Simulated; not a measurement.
Xe3+, configuration [Kr] 4d10 5s2 5p(up 2, down 1) (spins set by hand, not the high-spin state).

All-electron calculation, scalar-relativistic Kohn-Sham, BLYP, spin-polarised, spherical densities, point nucleus. Program: a radial shooting solver on a logarithmic mesh with Libxc functionals.

Energy parts (eV):
| part | energy |
|---|---|
| total | -202604.603 |
| kinetic | 213079.940 |
| electron-nucleus | -488668.862 |
| Hartree | 78051.204 |
| exchange-correlation | -5066.885 |

Orbitals (lengths in bohr, moments of r in powers of bohr):
[
 {"orbital": "1s up", "occ.": "1", "eigenvalue (eV)": "-34412.68", "<r>": "0.02665", "<r^2>": "0.0009636", "<1/r>": "58.11"},
 {"orbital": "1s down", "occ.": "1", "eigenvalue (eV)": "-34412.63", "<r>": "0.02665", "<r^2>": "0.0009636", "<1/r>": "58.12"},
 {"orbital": "2s up", "occ.": "1", "eigenvalue (eV)": "-5384.322", "<r>": "0.1146", "<r^2>": "0.01549", "<1/r>": "13.33"},
 {"orbital": "2s down", "occ.": "1", "eigenvalue (eV)": "-5384.298", "<r>": "0.1146", "<r^2>": "0.01549", "<1/r>": "13.33"},
 {"orbital": "2p up", "occ.": "3", "eigenvalue (eV)": "-4835.080", "<r>": "0.1003", "<r^2>": "0.01228", "<1/r>": "12.73"},
 {"orbital": "2p down", "occ.": "3", "eigenvalue (eV)": "-4835.040", "<r>": "0.1003", "<r^2>": "0.01228", "<1/r>": "12.73"},
 {"orbital": "3s up", "occ.": "1", "eigenvalue (eV)": "-1127.919", "<r>": "0.3064", "<r^2>": "0.1073", "<1/r>": "4.791"},
 {"orbital": "3s down", "occ.": "1", "eigenvalue (eV)": "-1127.876", "<r>": "0.3064", "<r^2>": "0.1073", "<1/r>": "4.791"},
 {"orbital": "3p up", "occ.": "3", "eigenvalue (eV)": "-950.5714", "<r>": "0.3044", "<r^2>": "0.1075", "<1/r>": "4.552"},
 {"orbital": "3p down", "occ.": "3", "eigenvalue (eV)": "-950.5233", "<r>": "0.3044", "<r^2>": "0.1075", "<1/r>": "4.552"},
 {"orbital": "3d up", "occ.": "5", "eigenvalue (eV)": "-687.5116", "<r>": "0.2809", "<r^2>": "0.09328", "<1/r>": "4.311"},
 {"orbital": "3d down", "occ.": "5", "eigenvalue (eV)": "-687.4654", "<r>": "0.2809", "<r^2>": "0.09327", "<1/r>": "4.312"},
 {"orbital": "4s up", "occ.": "1", "eigenvalue (eV)": "-230.8231", "<r>": "0.7162", "<r^2>": "0.5793", "<1/r>": "1.954"},
 {"orbital": "4s down", "occ.": "1", "eigenvalue (eV)": "-230.7230", "<r>": "0.7162", "<r^2>": "0.5792", "<1/r>": "1.954"},
 {"orbital": "4p up", "occ.": "3", "eigenvalue (eV)": "-174.6163", "<r>": "0.7642", "<r^2>": "0.6649", "<1/r>": "1.793"},
 {"orbital": "4p down", "occ.": "3", "eigenvalue (eV)": "-174.5127", "<r>": "0.7640", "<r^2>": "0.6644", "<1/r>": "1.793"},
 {"orbital": "4d up", "occ.": "5", "eigenvalue (eV)": "-92.6696", "<r>": "0.8735", "<r^2>": "0.8895", "<1/r>": "1.517"},
 {"orbital": "4d down", "occ.": "5", "eigenvalue (eV)": "-92.5191", "<r>": "0.8721", "<r^2>": "0.8860", "<1/r>": "1.519"},
 {"orbital": "5s up", "occ.": "1", "eigenvalue (eV)": "-50.4894", "<r>": "1.747", "<r^2>": "3.417", "<1/r>": "0.7500"},
 {"orbital": "5s down", "occ.": "1", "eigenvalue (eV)": "-49.6820", "<r>": "1.745", "<r^2>": "3.414", "<1/r>": "0.7522"},
 {"orbital": "5p up", "occ.": "2", "eigenvalue (eV)": "-37.1908", "<r>": "2.010", "<r^2>": "4.543", "<1/r>": "0.6439"},
 {"orbital": "5p down", "occ.": "1", "eigenvalue (eV)": "-36.3577", "<r>": "2.017", "<r^2>": "4.580", "<1/r>": "0.6430"}
]

The highest occupied level is 5p down at -36.358 eV. Spin moment in Bohr magnetons: 1. Summed over all electrons, <r^2> = 36.42 bohr^2, which gives a Langevin (diamagnetic) susceptibility term of -28.8 x 10^-6 cm^3/mol.

The calculation behind this took 0.3 s of wall time on one thread (processor not recorded).
